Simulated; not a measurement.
Results of a calculation; reference values are marked as such.
Species: the californium ion Cf21+. Configuration: [Xe] 4f14 5d9.

Level of theory: scalar-relativistic Kohn-Sham, PBEsol, spin-polarised, spherical densities, finite nucleus; open shells are filled with parallel spins first (spin-orbit coupling, left out, can overturn this in heavy ions); Fermi nuclear charge, rms radius 5.84 fm (estimated from 0.836 A^(1/3) + 0.57 fm) (a radial shooting solver on a logarithmic mesh with Libxc functionals).

Energy parts (eV):
part                       energy
total                  -891442.50
kinetic                1078211.68
electron-nucleus      -2246940.27
Hartree                 290982.33
exchange-correlation    -13696.24

Orbitals (lengths in bohr, moments of r in powers of bohr; r(max) is where P^2 peaks; r(90%) holds 90 % of the orbital's charge):
| orbital | occ. | eigenvalue (eV) | r(max) | r(90%) |
|---|---|---|---|---|
| 1s up | 1 | -135921.1 | 0.007215 | 0.0231 |
| 1s down | 1 | -135921.1 | 0.007215 | 0.0231 |
| 2s up | 1 | -26437.21 | 0.04371 | 0.0815 |
| 2s down | 1 | -26436.91 | 0.04371 | 0.0815 |
| 2p up | 3 | -21542.28 | 0.03807 | 0.0809 |
| 2p down | 3 | -21542.02 | 0.03807 | 0.0809 |
| 3s up | 1 | -7162.127 | 0.1243 | 0.198 |
| 3s down | 1 | -7161.983 | 0.1243 | 0.198 |
| 3p up | 3 | -5822.616 | 0.1286 | 0.210 |
| 3p down | 3 | -5822.461 | 0.1286 | 0.210 |
| 3d up | 5 | -4769.561 | 0.1055 | 0.198 |
| 3d down | 5 | -4769.330 | 0.1055 | 0.198 |
| 4s up | 1 | -2232.380 | 0.2755 | 0.412 |
| 4s down | 1 | -2232.107 | 0.2755 | 0.412 |
| 4p up | 3 | -1794.479 | 0.2974 | 0.451 |
| 4p down | 3 | -1794.222 | 0.2974 | 0.451 |
| 4d up | 5 | -1392.949 | 0.2996 | 0.477 |
| 4d down | 5 | -1392.647 | 0.2996 | 0.477 |
| 4f up | 7 | -983.0867 | 0.2563 | 0.480 |
| 4f down | 7 | -982.7728 | 0.2563 | 0.480 |
| 5s up | 1 | -851.6928 | 0.5581 | 0.809 |
| 5s down | 1 | -850.5594 | 0.5579 | 0.808 |
| 5p up | 3 | -705.6091 | 0.6187 | 0.902 |
| 5p down | 3 | -704.3288 | 0.6184 | 0.902 |
| 5d up | 5 | -559.8884 | 0.6777 | 1.01 |
| 5d down | 4 | -558.5719 | 0.6775 | 1.01 |
| 6s up | 0 | -431.7470 | 1.041 | 1.44 |
| 6s down | 0 | -430.9377 | 1.042 | 1.44 |
| 6p up | 0 | -374.5060 | 1.159 | 1.59 |
| 6p down | 0 | -373.8570 | 1.160 | 1.59 |

The highest occupied level is 5d down at -558.57 eV. Spin moment in Bohr magnetons: 1. Summed over all electrons, <r^2> = 12.63 bohr^2, which gives a Langevin (diamagnetic) susceptibility term of -10 x 10^-6 cm^3/mol. The density falls to 0.001 e/bohr^3 at r = 1.70 bohr.

The run behind this took 0.27 s on one thread (processor not recorded).
